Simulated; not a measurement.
Total energies of MoN(NMe2)3 (C₆H₁₈MoN₄) from the program at PBE0-D4/def2-TZVP, gas phase (1 Eh = 27.2114 eV = 2625.5 kJ/mol). The reference geometry is relaxed at PBE-D4/def2-SVP.

```xyz
29

Mo   -0.196   -0.678   -0.058
N    -0.652   -2.261   -0.189
N    -0.410   -0.218    1.860
C    -0.103    1.117    2.353
C    -0.865   -1.096    2.928
H    -0.996    1.599    2.820
H     0.240    1.786    1.535
H     0.704    1.097    3.124
H    -1.093   -2.101    2.530
H    -0.088   -1.199    3.724
H    -1.783   -0.692    3.420
N    -1.426    0.334   -1.241
C    -1.314    1.779   -1.381
C    -2.510   -0.203   -2.049
H    -1.118    2.075   -2.440
H    -0.483    2.187   -0.767
H    -2.249    2.298   -1.060
H    -2.575   -1.300   -1.927
H    -3.492    0.243   -1.757
H    -2.359    0.024   -3.132
N     1.693   -0.612   -0.663
C     2.507   -1.727   -1.123
C     2.433    0.642   -0.684
H     2.864   -1.562   -2.169
H     1.926   -2.666   -1.096
H     3.416   -1.853   -0.486
H     1.811    1.491   -0.328
H     3.337    0.598   -0.030
H     2.781    0.898   -1.714
```

| state | geometry | energy (Eh) |
| --- | --- | --- |
| charge 0 singlet | reference | -526.38043 |
| charge 1 doublet | reference | -526.11723 |
| charge 1 doublet | relaxed at PBE-D4/def2-SVP | -526.11922 |
| charge -1 doublet | reference | -526.36061 |
| charge -1 doublet | relaxed at PBE-D4/def2-SVP | -526.38618 |
| free Mo atom (septet) | – | -68.10433 |
| free N atom (quartet) | – | -54.54382 |
| free C atom (triplet) | – | -37.80537 |
| free H atom (doublet) | – | -0.50104 |

In the def2 sets Mo takes a core potential; there is no spin–orbit coupling. Single mean-field runs in def2-TZVP are fitted with def2-universal-jkfit.

Question: Work out the vertical ionisation energy to the doublet.

Answer: E(charge 1 doublet) − E(charge 0 singlet) = -526.11723 − (-526.38043) = 0.26320 Eh = 7.16 eV. For comparison, −ε of the highest occupied level is 5.81 eV at this level, 1.35 eV less.

Question: Work out the vertical electron affinity, to the doublet.

Answer: E(charge 0 singlet) − E(charge -1 doublet) = -526.38043 − (-526.36061) = -0.01982 Eh = -0.54 eV; negative, so the extra electron isn't bound. The basis lacks diffuse functions, which makes affinities too small.

Question: Give the fundamental gap IE − EA, the Mulliken electronegativity (IE + EA)/2 and the hardness (IE − EA)/2.

Answer: From the values in Eh: IE − EA = 0.26320 − (-0.01982) = 0.28302 Eh = 7.70 eV; (IE + EA)/2 = 3.31 eV; (IE − EA)/2 = 3.85 eV. The HOMO–LUMO gap of the same run is 5.05 eV, 2.65 eV smaller than the fundamental gap.

Question: How much does the charge 1 doublet relax, and what is the adiabatic ionisation energy?

Answer: Relaxation: -526.11723 − (-526.11922) = 0.00199 Eh = 0.05 eV. Adiabatic ionisation energy: 0.26121 Eh = 7.11 eV, without zero-point energy. 

Question: How much does the charge -1 doublet relax, and what is the adiabatic electron affinity?

Answer: Relaxation: -526.36061 − (-526.38618) = 0.02557 Eh = 0.70 eV. Adiabatic electron affinity: 0.00575 Eh = 0.16 eV, without zero-point energy. 

Question: What is the binding energy per atom against free atoms?

Answer: Atoms: 1 × (-68.10433) + 4 × (-54.54382) + 6 × (-37.80537) + 18 × (-0.50104) = -522.13055 Eh. Binding: -522.13055 − (-526.38043) = 4.24988 Eh = 115.65 eV, or 3.99 eV for each of 29 atoms (no zero-point energy, no counterpoise term).

The restricted singlet is unstable towards broken spin symmetry in Hartree–Fock (as tested in another run); at PBE0-D4/def2-TZVP this wasn't settled. At PBE0-D4/def2-TZVP the charge 1 doublet is spin-contaminated (final ⟨S²⟩ up to 0.84, 0.75 for a pure state). At PBE0-D4/def2-TZVP the relaxed charge 1 doublet is spin-contaminated (final ⟨S²⟩ up to 0.85, 0.75 for a pure state). At PBE0-D4/def2-TZVP the highest occupied level of the charge -1 doublet lies above zero (up to 1.95 eV). By energy differences it is unbound by 0.54 eV (vertical, to the charge 0 singlet, at PBE0-D4/def2-TZVP) and held by the finite basis. At PBE0-D4/def2-TZVP the highest occupied level of the relaxed charge -1 doublet lies above zero (up to 0.09 eV). By energy differences its removal costs 0.16 eV (each at its own geometry, to the charge 0 singlet, at PBE0-D4/def2-TZVP); self-interaction error and the lack of diffuse functions both raise the level.

Timing: 5 timed runs behind this (PBE0-D4/def2-TZVP single point; inputs of 29 atoms) took 6.5 to 20 s of wall time each (median 11 s), on one NVIDIA H100 GPU, with 2 threads of AMD EPYC 7R13. Launch command: `dft run in.yaml --threads 2 --pin off --events-out ev --progress --plain --max-ram 32768MiB --backend cuda --devices 0, --max-vram 18GiB`. The hosts and some GPUs were shared with other jobs. The program was a development build.
